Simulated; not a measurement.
## Reading a saddle point

A first-order saddle point of C$_{2}$H$_{6}$OSi, singlet, PBE0-D4/def2-TZVP, with one imaginary mode of 1277i cm⁻¹:

```xyz
10
angstrom
H -1.0246 1.2775 -1.2371
Si 0.6794 1.5879 -0.4805
C -0.3746 -0.0340 -0.1858
C -0.2724 -1.3067 0.5478
O -1.4111 0.1923 -0.8655
H 1.0060 2.0627 0.9129
H 2.0218 1.0741 -0.9359
H -0.1122 -1.0838 1.6073
H -1.1464 -1.9463 0.4187
H 0.6342 -1.8238 0.2183
```

Computed with an electronic-structure code (basis: def2-TZVPP and def2-QZVPP); correlated methods freeze the cores. Extrapolation: Hartree–Fock as exp(−7.88 √X), correlation as X^−2.97.

Problem. Which contacts change along the imaginary mode, and what lies on either side? (Judge from chemistry; the calculation decides.)

Solution. By the calculation: The step is C₂H₆OSi (CC(=O)[SiH3]) → C₂H₆OSi (CC(O)=[SiH2]). Shortening one way: H1–O5; lengthening the same way: H1–Si2.
```tsv
pair	one side (Å)	saddle (Å)	other side (Å)
H1–O5	3.03	1.21	0.96
H1–Si2	1.48	1.89	2.78
```

Problem. Which side is lower, and how far does the saddle lie above each? (To be estimated.)

Solution. By the calculation: The side with H1–Si2 short is lower by 109.8 kJ/mol; the saddle lies 240.8 kJ/mol above it and 131.0 kJ/mol above the other (CCSD(T) at an estimated basis limit (MP2 extrapolated from triple and quadruple zeta, plus CCSD(T) − MP2 in triple zeta); electronic energies).

No T1 diagnostic of these runs exceeds 0.018. The restricted Hartree–Fock reference is unstable towards an unrestricted one at one or more of these structures. The start structure is not quite a true minimum (one mode of 27i cm⁻¹).

For scale, one of the runs: CCSD(T)/def2-TZVPP, 219 basis functions (an equivalent command: `dft run in.yaml --threads 4`). The run took 52 s on 4 CPU threads (shared host), with 3.4 GiB of host memory at its peak.
